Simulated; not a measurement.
CH$_{4}$FNTe (`NC(F)[TeH]`). The species carries charge 0 and has multiplicity 1. Te: def2 effective core potential.

Z-matrix (Å, degrees):
```
C
F 1 1.373
Te 1 2.201 2 107.1
N 1 1.399 2 110.7 3 -123.8
H 1 1.089 2 108.0 3 115.5
H 3 1.657 1 94.3 2 44.8
H 4 1.009 1 115.8 2 80.2
H 4 1.007 1 114.5 2 -146.6
```

Problem. List the harmonic frequencies (cm⁻¹, unscaled) at PBE0-D4/def2-TZVP. (An estimate is asked.)

Solution. Computed: 120, 203, 233, 280, 514, 565, 604, 661, 989, 1127, 1188, 1285, 1414, 1648, 2154, 3126, 3578, 3688.

Problem. Is this a minimum?

Solution. Yes, all 18 modes are real.

Problem. Give the ideal-gas thermochemistry at 298.15 K and 1 bar (rigid rotor, harmonic oscillator; point group C1, symmetry number 1).

Solution. Zero-point energy 139.8 kJ/mol; H(298) − E = 157.6 kJ/mol; entropy 330.2 J/(mol·K), of which translation 173.4, rotation 111.7, vibration 45.1; G(298) − E = 59.2 kJ/mol.

Problem. Rotational constants (cm⁻¹)?

Solution. 0.2947, 0.06932, 0.05855.

Wall-clock times of runs on this molecule (8 atoms): PBE0-D4/def2-TZVP relaxation, 23 s; PBE0-D4/def2-TZVP vibrational analysis, 59 s. They ran on 2 threads of AMD EPYC 9R45. The hosts were shared, so the times are rough. The program was a development build.
